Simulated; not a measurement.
Reactions of CH5AlBrN (`[NH2][AlH][CH2]Br`).

Gas-phase electronic energies from the program, PBE0-D4/def2-TZVP geometries. CCSD(T)/CBS is the MP2 limit (def2-TZVPP, def2-QZVPP) plus CCSD(T) − MP2 in def2-TZVPP, frozen cores. This one scheme is used for every species. Functionals use def2-TZVPP. B3LYP here is the variant with VWN-RPA as its local correlation; programs differ in this. def2 core potentials past Kr. For Br, I outer-core shells are correlated without core-valence functions, which leaves a few kJ/mol of doubt a bond. Scalar relativity is left out up to krypton. One conformer a species, not always the lowest. Close contacts that the SMILES don't draw, and that count in the energies: Br···Al 2.84 Å in `[NH2][AlH][CH2]Br`.

| reaction | B3LYP-D4 (kJ/mol) | r2SCAN-D4 (kJ/mol) | CCSD/CBS(def2) (kJ/mol) | B2PLYP (kJ/mol) | CCSD(T)/CBS(def2) (kJ/mol) |
| --- | --- | --- | --- | --- | --- |
| `[NH2][AlH][CH2]Br` + acetaldehyde → `O=CCCBr` + `[NH2][AlH2]` | 48 | 53 | 45 | 48 | 45 |
| `[NH2][AlH][CH2]Br` + `[SiH3]I` → `[NH2][AlH][SiH3]` + `BrCI` | 135 | 143 | 142 | 140 | 139 |
| `[NH2][AlH][CH2]Br` + NH₃ → `[NH2][AlH][NH2]` + `CBr` | -84 | -80 | -85 | -87 | -82 |
| `[NH2][AlH][CH2]Br` + HI → `BrCI` + `[NH2][AlH2]` | 63 | 71 | 63 | 63 | 62 |
| `[NH2][AlH][CH2]Br` + `BCOC` → `C[O][AlH][NH2]` + `BCCBr` | -169 | -166 | -178 | -173 | -175 |
| `[NH2][AlH][CH2]Br` + `BO` → `B[O][AlH][NH2]` + `CBr` | -136 | -131 | -136 | -139 | -132 |
| `[NH2][AlH][CH2]Br` + CH₃NH₂ → `C[NH][AlH][NH2]` + `CBr` | -84 | -79 | -83 | -85 | -81 |

Largest T1 diagnostic: 0.014, for `CC=O`.

Wall times of runs on species here (2 to 11 atoms): PBE0-D4/def2-TZVPP single point (18 runs), 0.35 to 11 s each; B3LYP-D4/def2-TZVPP single point (18 runs), 0.4 to 7.5 s each; PBE0-D4/def2-TZVP relaxation (18 runs), 2 s to 4.2 min each; PBE0-D4/def2-TZVP vibrational analysis (15 runs), 3.6 s to 3.1 min each. They ran on 2 to 4 threads of various AMD EPYC, Arm Neoverse and Intel Xeon processors (where recorded). Some hosts were shared, and the program was a development build.
